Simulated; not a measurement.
Input for the program:
Input:
```yaml
crystal:
  periodic: [false, false, false]
  atoms:
    - {symbol: Te, position_ang: [-0.01061858, 0.00295013, 0.28505227]}
    - {symbol: F, position_ang: [1.14851292, 1.60409032, 0.11390780]}
    - {symbol: F, position_ang: [1.18532124, -0.83746182, -0.85961877]}
    - {symbol: F, position_ang: [-1.15503896, -1.60227721, 0.06128147]}
    - {symbol: F, position_ang: [-1.11744340, 0.81860351, -0.96253919]}
basis:
  gaussian:
    orbitals: def2-SVP
hamiltonian:
  xc: blyp
total_charge: 1
magnetization: {spin_polarized: false, initial_magnetization: 1}
```

Task: Give the number of basis functions at the level the program with BLYP/def2-SVP.

Result: 82

Task: Give the total energy at the level BLYP/def2-SVP.

Result: -666.5661 Eh
